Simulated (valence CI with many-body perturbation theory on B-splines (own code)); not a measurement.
Forbidden lines of Lr³¹⁺

Computed by relativistic CI+MBPT: four valence electrons over a frozen Dirac-Fock core [Xe] 4f14, a basis of 7 s, 7 p, 8 d, 6 f, 4 g, 1 h functions for each j, with the one-electron correlation potential Σ1, the two-electron term Σ2, the three-electron term Σ3, Breit, model QED; selected CI, second order for the rest, scaled by the run's own slope (own B-spline code, finite nucleus).

The last digits are not significant, and no measured levels were compared; by estimate large intervals hold to a few tenths of a per cent, small ones and those within an open d or f shell to about a per cent. The list stops below the first excitations out of the core.

Lines 1 to 50 of 114 in falling wavelength, among levels below 106.69 eV, chosen from the decays that carry over 1 % of a level's rate. Wavelengths and rates use the calculated energies. Weak lines are less certain than strong ones. Lines between different terms over intervals too small for the method are left out, as are lines whose strength nearly cancels. The highest levels of a list are the least certain.

Levels are named by their leading jj configuration (3d3/2^4 stands for four electrons in 3d with j = 3/2), which in mixed levels can hold well under half, so a name can repeat and another be missing. Letters in brackets count levels of one name in rising energy.

| λ vac (nm) | Upper | Lower | Type | A (s⁻¹) | Branch % |
| --- | --- | --- | --- | --- | --- |
| 1429 | (5d3/2^3 5d5/2) J=3 | (5d3/2^3 5d5/2) J=2 | M1 | 3.63e+00 | 22.4 |
| 1140 | (5d3/2^2 5d5/2^2) J=6 | (5d3/2^2 5d5/2^2) J=5 | M1 | 4.58e+00 | 6.4 |
| 845.4 | (5d3/2^3 5d5/2) J=3 | (5d3/2^3 5d5/2) J=4 | M1 | 1.25e+01 | 77.3 |
| 292.8 | (5d3/2^3 5d5/2) J=2 | (5d3/2^3 5d5/2) J=1 | M1 | 5.18e+02 | 60.2 |
| 269.3 | (5d3/2^2 5d5/2^2) J=2 [d] | (5d3/2^2 5d5/2^2) J=2 [c] | M1 | 4.07e+02 | 4.5 |
| 233.7 | (5d3/2^2 5d5/2^2) J=2 [b] | (5d3/2^2 5d5/2^2) J=2 [a] | M1 | 3.62e+02 | 1.0 |
| 154.2 | (5d3/2^2 5d5/2^2) J=2 [d] | (5d3/2^2 5d5/2^2) J=2 [b] | M1 | 2.48e+02 | 2.7 |
| 138.3 | (5d3/2^2 5d5/2^2) J=4 [c] | (5d3/2^2 5d5/2^2) J=4 [a] | M1 | 5.70e+02 | 1.6 |
| 128.8 | (5d3/2^2 5d5/2^2) J=2 [d] | (5d3/2^2 5d5/2^2) J=1 | M1 | 1.14e+02 | 1.3 |
| 103.0 | (5d3/2^2 5d5/2^2) J=2 [d] | (5d3/2^2 5d5/2^2) J=3 [a] | M1 | 4.45e+02 | 4.9 |
| 88.06 | (5d3/2^2 5d5/2^2) J=0 [b] | (5d3/2^2 5d5/2^2) J=1 | M1 | 7.27e+03 | 16.7 |
| 85.96 | (5d3/2 5d5/2^3) J=3 [a] | (5d3/2^2 5d5/2^2) J=4 [c] | M1 | 3.39e+03 | 1.3 |
| 83.59 | (5d3/2 5d5/2^3) J=1 [b] | (5d3/2^2 5d5/2^2) J=0 [b] | M1 | 1.20e+04 | 6.5 |
| 82.53 | (5d3/2 5d5/2^3) J=2 [a] | (5d3/2^2 5d5/2^2) J=2 [d] | M1 | 2.75e+03 | 1.3 |
| 79.26 | (5d3/2 5d5/2^3) J=3 [b] | (5d3/2^2 5d5/2^2) J=2 [d] | M1 | 4.41e+03 | 2.8 |
| 79.02 | (5d3/2 5d5/2^3) J=3 [a] | (5d3/2^2 5d5/2^2) J=2 [c] | M1 | 2.79e+03 | 1.1 |
| 71.42 | (5d5/2^4) J=4 | (5d3/2 5d5/2^3) J=3 [c] | M1 | 4.92e+03 | 1.5 |
| 68.95 | (5d3/2^2 5d5/2^2) J=2 [a] | (5d3/2^3 5d5/2) J=3 | M1 | 2.93e+03 | 1.5 |
| 65.77 | (5d3/2^2 5d5/2^2) J=2 [a] | (5d3/2^3 5d5/2) J=2 | M1 | 3.02e+04 | 15.9 |
| 65.33 | (5d3/2 5d5/2^3) J=3 [b] | (5d3/2^2 5d5/2^2) J=4 [c] | M1 | 1.62e+03 | 1.0 |
| 65.16 | (5d3/2^2 5d5/2^2) J=4 [a] | (5d3/2^3 5d5/2) J=3 | M1 | 1.18e+04 | 10.5 |
| 64.82 | (5d3/2 5d5/2^3) J=3 [a] | (5d3/2^2 5d5/2^2) J=2 [b] | M1 | 3.99e+03 | 1.5 |
| 64.28 | (5d3/2 5d5/2^3) J=1 [b] | (5d3/2^2 5d5/2^2) J=2 [d] | M1 | 3.28e+04 | 17.8 |
| 64.26 | (5d3/2^2 5d5/2^2) J=3 [a] | (5d3/2^3 5d5/2) J=3 | M1 | 6.44e+04 | 58.0 |
| 64.00 | (5d3/2 5d5/2^3) J=3 [a] | (5d3/2^2 5d5/2^2) J=4 [b] | M1 | 9.58e+03 | 3.7 |
| 63.65 | (5d3/2 5d5/2^3) J=3 [c] | (5d3/2^2 5d5/2^2) J=2 [d] | M1 | 1.17e+04 | 8.9 |
| 63.30 | (5d3/2 5d5/2^3) J=4 [a] | (5d3/2^2 5d5/2^2) J=3 [b] | M1 | 2.55e+03 | 1.1 |
| 63.17 | (5d3/2 5d5/2^3) J=2 [a] | (5d3/2^2 5d5/2^2) J=2 [c] | M1 | 7.47e+03 | 3.6 |
| 62.71 | (5d5/2^4) J=2 | (5d3/2 5d5/2^3) J=3 [c] | M1 | 1.64e+04 | 4.9 |
| 61.50 | (5d3/2^2 5d5/2^2) J=3 [a] | (5d3/2^3 5d5/2) J=2 | M1 | 4.61e+04 | 41.4 |
| 61.24 | (5d3/2 5d5/2^3) J=3 [b] | (5d3/2^2 5d5/2^2) J=2 [c] | M1 | 2.77e+03 | 1.8 |
| 60.55 | (5d3/2 5d5/2^3) J=1 [a] | (5d3/2^2 5d5/2^2) J=2 [b] | M1 | 9.76e+03 | 3.0 |
| 60.50 | (5d3/2^2 5d5/2^2) J=4 [a] | (5d3/2^3 5d5/2) J=4 | M1 | 1.00e+05 | 89.4 |
| 60.32 | (5d3/2^3 5d5/2) J=1 | (5d3/2^4) J=0 | M1 | 1.10e+05 | 100.0 |
| 60.23 | (5d3/2 5d5/2^3) J=2 [b] | (5d3/2^2 5d5/2^2) J=2 [d] | M1 | 5.83e+03 | 4.4 |
| 58.50 | (5d5/2^4) J=4 | (5d3/2 5d5/2^3) J=3 [b] | M1 | 1.54e+04 | 4.7 |
| 58.02 | (5d3/2 5d5/2^3) J=5 | (5d3/2^2 5d5/2^2) J=4 [b] | M1 | 4.84e+04 | 37.0 |
| 57.56 | (5d3/2 5d5/2^3) J=4 [a] | (5d3/2^2 5d5/2^2) J=5 | M1 | 1.03e+04 | 4.4 |
| 56.21 | (5d3/2 5d5/2^3) J=1 [a] | (5d3/2^2 5d5/2^2) J=1 | M1 | 6.17e+04 | 19.1 |
| 56.05 | (5d3/2^2 5d5/2^2) J=5 | (5d3/2^3 5d5/2) J=4 | M1 | 5.57e+04 | 99.8 |
| 54.92 | (5d3/2^2 5d5/2^2) J=1 | (5d3/2^3 5d5/2) J=2 | M1 | 1.05e+05 | 98.8 |
| 54.85 | (5d3/2^2 5d5/2^2) J=3 [b] | (5d3/2^3 5d5/2) J=3 | M1 | 1.57e+04 | 21.5 |
| 54.68 | (5d3/2 5d5/2^3) J=5 | (5d3/2^2 5d5/2^2) J=6 | M1 | 2.48e+04 | 19.0 |
| 54.34 | (5d3/2 5d5/2^3) J=3 [c] | (5d3/2^2 5d5/2^2) J=4 [c] | M1 | 6.03e+04 | 45.6 |
| 54.14 | (5d3/2 5d5/2^3) J=4 [a] | (5d3/2^2 5d5/2^2) J=3 [a] | M1 | 5.51e+04 | 23.5 |
| 53.84 | (5d3/2 5d5/2^3) J=6 | (5d3/2^2 5d5/2^2) J=6 | M1 | 4.98e+04 | 45.4 |
| 53.80 | (5d3/2^2 5d5/2^2) J=4 [b] | (5d3/2^3 5d5/2) J=3 | M1 | 2.25e+04 | 95.5 |
| 53.76 | (5d3/2 5d5/2^3) J=2 [a] | (5d3/2^2 5d5/2^2) J=2 [b] | M1 | 5.38e+04 | 26.2 |
| 53.71 | (5d3/2^2 5d5/2^2) J=2 [a] | (5d3/2^3 5d5/2) J=1 | M1 | 1.57e+05 | 82.5 |
| 53.69 | (5d3/2^2 5d5/2^2) J=0 [a] | (5d3/2^3 5d5/2) J=1 | M1 | 2.62e+05 | 100.0 |

The run behind this took 2.5 min (wall time) on one thread of Intel Xeon at 2.3 GHz. The host was shared with other jobs, which can slow a run.
